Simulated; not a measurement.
Pa78+, configuration [Ne] 3s2 3p1 (the NIST ground configuration).

All-electron calculation, Dirac Kohn-Sham, BLYP, spin-unpolarised, spherical densities, finite nucleus; open shells fill j = l - 1/2 first; Fermi nuclear charge, rms radius 5.6995 fm. Program: a radial shooting solver on a logarithmic mesh with Libxc functionals.

Energy parts (hartree):
total: -18996.8953
kinetic: 24459.4392
electron-nucleus: -44620.5670
Hartree: 1368.5204
exchange-correlation: -204.2879

Orbitals (lengths in bohr, moments of r in powers of bohr):
| orbital | occ. | eigenvalue (hartree) | <r^4> | <r> |
|---|---|---|---|---|
| 1s1/2 | 2 | -4418.342 | 2.073e-07 | 0.01387 |
| 2s1/2 | 2 | -1035.259 | 0.00002676 | 0.05684 |
| 2p1/2 | 2 | -1012.116 | 0.00001520 | 0.04601 |
| 2p3/2 | 4 | -875.3297 | 0.00002762 | 0.05576 |
| 3s1/2 | 2 | -421.0051 | 0.0007301 | 0.1389 |
| 3p1/2 | 1 | -412.6829 | 0.0005929 | 0.1293 |
| 3p3/2 | 0 | -375.1491 | 0.0008732 | 0.1438 |

The highest occupied level is 3p1/2 at -11229.7 eV. Summed over all electrons, <r^2> = 0.09270 bohr^2, which gives a Langevin (diamagnetic) susceptibility term of -0.0734 x 10^-6 cm^3/mol. For comparison, the ionisation energy in NIST's Atomic Spectra Database is 11290 eV (theoretical). In exact Kohn-Sham theory the highest level is minus the ionisation energy, but local and semilocal functionals leave it too shallow, through self-interaction and a potential that decays too fast; potentials with the right tail come closer. The electron density at the nucleus is 5.702e+06 e/bohr^3.

Beside tabulated values, note that spin-unpolarised runs miss the spin-polarisation part of the exchange energy of open shells.

The calculation behind this took 0.05 s on one thread (processor not recorded).
